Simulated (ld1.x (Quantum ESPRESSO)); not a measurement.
Building the RRKJ potential for platinum (Pt) (PBE, scalar-relativistic).

ld1.x (Quantum ESPRESSO) 7.5 was run on this input:

```
&input
   title='Pt', zed=78., rel=1, dft='PBE', iswitch=3,
   config='[Xe] 4f14 5d9 5f-2 6s1 6p0',
   nld=4, rlderiv=3.70, eminld=-2.0, emaxld=5.0, deld=0.02
 /
 &inputp
   pseudotype=2, tm=.false., rho0=0.001, lloc=-1, rcloc=2.90,
   nlcc=.false.,
   file_pseudopw='Pt.UPF', file_wfcaegen='ae.wfc', file_wfcncgen='nc.wfc', file_beta='beta', file_chi='chi'
 /
4
6S  1  0   1.00   0.00  1.80  1.80  0.0
6P  2  1   0.00   0.00  3.40  3.40  0.0
5D  3  2   9.00   0.00  1.50  1.50  0.0
5F  4  3  -2.00   0.25  2.85  2.85  0.0
 &test
   configts(1)='5d9 6s1 6p0'
 /
```

Command:

```bash
ld1.x < Pt.in > Pt.out
```

Resulting log (shortened: banner, matrices, multipoles, cross overlaps and the repeated all-electron block are left out):

```
[... start of the log left out ...]
     s(1S/1S) =  1.000000  <r> =   0.0171  <r2> =    0.0004  r(max) =   0.0106
     s(2S/2S) =  1.000000  <r> =   0.0723  <r2> =    0.0062  r(max) =   0.0612
     s(2P/2P) =  1.000000  <r> =   0.0652  <r2> =    0.0052  r(max) =   0.0507
     s(3S/3S) =  1.000000  <r> =   0.1871  <r2> =    0.0400  r(max) =   0.1726
     s(3P/3P) =  1.000000  <r> =   0.1882  <r2> =    0.0411  r(max) =   0.1726
     s(4S/4S) =  1.000000  <r> =   0.4150  <r2> =    0.1944  r(max) =   0.3890
     s(4P/4P) =  1.000000  <r> =   0.4419  <r2> =    0.2219  r(max) =   0.4089
     s(3D/3D) =  1.000000  <r> =   0.1704  <r2> =    0.0340  r(max) =   0.1396
     s(5S/5S) =  1.000000  <r> =   0.9525  <r2> =    1.0184  r(max) =   0.8657
     s(5P/5P) =  1.000000  <r> =   1.1047  <r2> =    1.3824  r(max) =   0.9810
     s(4D/4D) =  1.000000  <r> =   0.4682  <r2> =    0.2534  r(max) =   0.4193
     s(4F/4F) =  1.000000  <r> =   0.5162  <r2> =    0.3247  r(max) =   0.3842
     s(5D/5D) =  1.000000  <r> =   1.6991  <r2> =    3.5189  r(max) =   1.2596
     s(6S/6S) =  1.000000  <r> =   2.9330  <r2> =    9.9362  r(max) =   2.3828
     s(6P/6P) =  1.000000  <r> =   5.0579  <r2> =   31.0052  r(max) =   3.6906

     ------------------------ End of All-electron run ------------------------

     --------------------- Generating NC pseudopotential ---------------------

      Generating local potential from pseudized AE potential:
      Matching radius rcloc =   2.9000

      Local pseudo, rcloc= 2.910 Estimated cut-off energy=     2.96 Ry
     Message from routine compute phi:
     negative determinant

      ld=   0.782860 f2ae  1.073284 faenor  0.121474
           0        1278        1277   98.819126424468294

 %%%%%%%%%%%%%%%%%%%%%%%%%%%%%%%%%%%%%%%%%%%%%%%%%%%%%%%%%%%%%%%%%%%%%%%%%%%%%%
     Error in routine compute_chi (1):
     n is too large
 %%%%%%%%%%%%%%%%%%%%%%%%%%%%%%%%%%%%%%%%%%%%%%%%%%%%%%%%%%%%%%%%%%%%%%%%%%%%%%

     stopping ...
```

The run stopped because the Bessel-function wave could not be built (negative determinant in compute_phi), and the routine for χ then failed on it.

The run took about 0.15 s on one core of a shared server CPU.
